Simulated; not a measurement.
All-electron atom: Md57+ in [Kr] 4d8. Method: Dirac Kohn-Sham, XLYP, spin-unpolarised, spherical densities, finite nucleus; open shells fill j = l - 1/2 first; Fermi nuclear charge, rms radius 5.89 fm (estimated from 0.836 A^(1/3) + 0.57 fm); computed with a radial shooting solver on a logarithmic mesh with Libxc functionals.

Normalised radial functions P(r) = r R(r) (large component), r in bohr:

r            4p1/2    4p3/2    4d3/2
0.0008982   0.0910   0.0081   0.0003
0.001013    0.1007   0.0101   0.0003
0.001142    0.1114   0.0126   0.0004
0.001287    0.1234   0.0156   0.0006
0.001452    0.1368   0.0193   0.0007
0.001637    0.1518   0.0239   0.0009
0.001845    0.1687   0.0296   0.0012
0.002064    0.1863   0.0360   0.0015
0.002327    0.2075   0.0444   0.0020
0.002624    0.2313   0.0546   0.0026
0.002958    0.2581   0.0670   0.0033
0.003336    0.2883   0.0822   0.0044
0.003761    0.3221   0.1004   0.0057
0.00424     0.3599   0.1224   0.0075
0.004781    0.4020   0.1487   0.0099
0.005348    0.4455   0.1776   0.0127
0.006029    0.4966   0.2141   0.0168
0.006798    0.5523   0.2568   0.0221
0.007665    0.6124   0.3064   0.0291
0.008642    0.6762   0.3632   0.0383
0.009744    0.7426   0.4275   0.0504
0.01099     0.8099   0.4990   0.0661
0.01239     0.8755   0.5769   0.0865
0.01385     0.9321   0.6539   0.1109
0.01562     0.9837   0.7388   0.1442
0.01761     1.0204   0.8221   0.1863
0.01986     1.0354   0.8986   0.2393
0.02239     1.0211   0.9612   0.3050
0.02525     0.9690   1.0013   0.3851
0.02846     0.8713   1.0086   0.4812
0.03209     0.7209   0.9722   0.5936
0.0359      0.5295   0.8895   0.7126
0.04047     0.2702   0.7402   0.8525
0.04563    -0.0384   0.5235   0.9996
0.05145    -0.3807   0.2412   1.1446
0.05801    -0.7312  -0.0955   1.2741
0.06541    -1.0544  -0.4635   1.3703
0.07375    -1.3066  -0.8273   1.4118
0.08315    -1.4408  -1.1398   1.3752
0.093      -1.4216  -1.3377   1.2514
0.1049     -1.2179  -1.3995   1.0072
0.1182     -0.8190  -1.2662   0.6427
0.1333     -0.2501  -0.9217   0.1694
0.1503      0.4277  -0.3856  -0.3809
0.1695      1.1239   0.2819  -0.9557
0.1911      1.7331   0.9852  -1.4877
0.2154      2.1586   1.6103  -1.9054
0.241       2.3327   2.0284  -2.1386
0.2717      2.2664   2.2306  -2.1881
0.3063      1.9794   2.1634  -2.0347
0.3454      1.5562   1.8722  -1.7221
0.3894      1.0976   1.4485  -1.3223
0.4391      0.6897   0.9983  -0.9155
0.495       0.3825   0.6086  -0.5665
0.5582      0.1850   0.3250  -0.3100
0.6243      0.0820   0.1589  -0.1563
0.7039      0.0292   0.0634  -0.0650
0.7936      0.0087   0.0213  -0.0230
0.8948      0.0021   0.0058  -0.0067

4p1/2: eigenvalue -4492.0 eV, 2 radial nodes at r = 0.0450, 0.140 bohr, <r> = 0.253 bohr, 90 % of the charge inside 0.364 bohr. 4p3/2: eigenvalue -4009.8 eV, 2 radial nodes at r = 0.0562, 0.161 bohr, <r> = 0.283 bohr, 90 % of the charge inside 0.405 bohr. 4d3/2: eigenvalue -3732.0 eV, 1 radial node at r = 0.139 bohr, <r> = 0.270 bohr, 90 % of the charge inside 0.395 bohr.

The run behind this took 0.13 s of wall time on one thread (processor not recorded).
